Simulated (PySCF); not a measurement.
Orbital gap (eV) of eight compounds of closed-shell metals: PBE beside M06-2X, computed with PySCF for isolated molecules in the bases named; differences from unrounded values. The eight are the first of their class met in an unordered collection, after screening for sound electronic states; none was chosen by its value. Each molecule has one DFT geometry for both levels.

```json
[
 {"molecule": "C2H5ClZn, SMILES C[CH2][Zn][Cl]", "basis": "def2-TZVP", "M06-2X": "8.94"},
 {"molecule": "Al(H)2(F)(OMe2) (C2H8AlFO), SMILES COC.[F][AlH2] (of its parts, which are bonded in the computed structure), neutral, multiplicity 1", "basis": "def2-TZVP", "M06-2X": "9.66"},
 {"molecule": "FGeH3Zn, SMILES [F][Zn][GeH3]", "basis": "def2-TZVPD", "M06-2X": "8.77"},
 {"molecule": "C2H6FGaO, SMILES C[CH2][Ga]([F])[OH]", "basis": "def2-TZVP", "M06-2X": "9.74"},
 {"molecule": "Mg(F)(iPr) (C3H7FMg), SMILES C[CH](C)[Mg][F]", "basis": "def2-TZVP", "M06-2X": "6.92"},
 {"molecule": "Ga(PH2)3 (GaH6P3), SMILES [PH2][Ga]([PH2])[PH2]", "basis": "def2-TZVP", "M06-2X": "7.04"},
 {"molecule": "AlFH4O3Si, SMILES [O]([Al]([OH])[OH])[SiH2]F", "basis": "def2-TZVP", "M06-2X": "10.18"},
 {"molecule": "CH6AlNO2, SMILES C[O][Al]([NH2])[OH]", "basis": "def2-TZVP", "M06-2X": "9.18"}
]
```

Problem. Estimate the PBE values and say how PBE differs from M06-2X over the set. (The exact figures need the calculation; the answer reports its results.)

Solution. 
```tsv
molecule	PBE	difference
C2H5ClZn, SMILES C[CH2][Zn][Cl]	5.46	-3.48
Al(H)2(F)(OMe2) (C2H8AlFO), SMILES COC.[F][AlH2] (of its parts, which are bonded in the computed structure), neutral, multiplicity 1	5.70	-3.97
FGeH3Zn, SMILES [F][Zn][GeH3]	5.61	-3.16
C2H6FGaO, SMILES C[CH2][Ga]([F])[OH]	5.60	-4.14
Mg(F)(iPr) (C3H7FMg), SMILES C[CH](C)[Mg][F]	3.66	-3.26
Ga(PH2)3 (GaH6P3), SMILES [PH2][Ga]([PH2])[PH2]	3.79	-3.25
AlFH4O3Si, SMILES [O]([Al]([OH])[OH])[SiH2]F	5.81	-4.37
CH6AlNO2, SMILES C[O][Al]([NH2])[OH]	4.84	-4.35
```
PBE lies below M06-2X in 8 and above it in 0 of the eight; the mean signed difference is -3.75 and the largest -4.37 eV.
